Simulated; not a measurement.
Values are calculated unless marked as measured or tabulated.
All-electron atom: the uranium ion U5+ in [Rn] 5f1.

Code: a radial shooting solver on a logarithmic mesh with Libxc functionals. Model: scalar-relativistic Kohn-Sham, LB94 model potential, spin-polarised, spherical densities, finite nucleus; open shells are filled with parallel spins first (spin-orbit coupling, left out, can overturn this in heavy ions); Fermi nuclear charge, rms radius 5.8571 fm.

Energy parts (eV):
kinetic: 895677.17
electron-nucleus: -1922478.86
Hartree: 278817.27
(The LB94 potential has no energy functional, so no total or exchange-correlation energy is given.)

Orbitals (lengths in bohr, moments of r in powers of bohr; <r^-3> diverges for s and p1/2; r(max) is where P^2 peaks; r(90%) holds 90 % of the orbital's charge):
orbital  occ.  eigenvalue (eV)  <r^-3>    r(max)  r(90%)
1s up       1        -116336.7       -  0.008123  0.0252
1s down     1        -116336.7       -  0.008123  0.0252
2s up       1        -21827.94       -   0.04827  0.0894
2s down     1        -21827.94       -   0.04827  0.0894
2p up       3        -18164.04   47770   0.04123  0.0872
2p down     3        -18164.05   47770   0.04123  0.0872
3s up       1        -5567.977       -    0.1366   0.217
3s down     1        -5567.949       -    0.1366   0.217
3p up       3        -4550.538   11580    0.1394   0.227
3p down     3        -4550.503   11580    0.1394   0.227
3d up       5        -3663.254    1288    0.1139   0.214
3d down     5        -3663.232    1288    0.1139   0.214
4s up       1        -1467.911       -    0.3046   0.458
4s down     1        -1467.815       -    0.3046   0.458
4p up       3        -1136.614    3021    0.3256   0.498
4p down     3        -1136.545    3020    0.3256   0.498
4d up       5        -801.0509   307.0    0.3289   0.528
4d down     5        -800.9937   307.0    0.3289   0.529
4f up       7        -445.2304   69.02    0.2853   0.547
4f down     7        -445.1648   69.01    0.2853   0.547
5s up       1        -376.7092       -    0.6307   0.937
5s down     1        -376.7635       -    0.6307   0.937
5p up       3        -272.9510   729.8    0.7017    1.06
5p down     3        -272.9419   730.8    0.7016    1.06
5d up       5        -163.6304   60.83    0.7934    1.26
5d down     5        -163.5018   61.02    0.7930    1.26
5f up       1         -63.7460   7.219     1.008    1.92
5f down     0         -63.3917   7.273     1.006    1.92
6s up       1        -107.1732       -     1.314    1.99
6s down     1        -106.6699       -     1.313    1.99
6p up       3         -79.4667   144.0     1.547    2.37
6p down     3         -78.9944   143.3     1.548    2.38

The highest occupied level is 5f up at -63.746 eV. The electron density at the nucleus is 6.775e+06 e/bohr^3 (large components only). The density falls to 0.001 e/bohr^3 at r = 3.29 bohr.

Timing: the calculation behind this needed 0.34 s on one thread (processor not recorded).
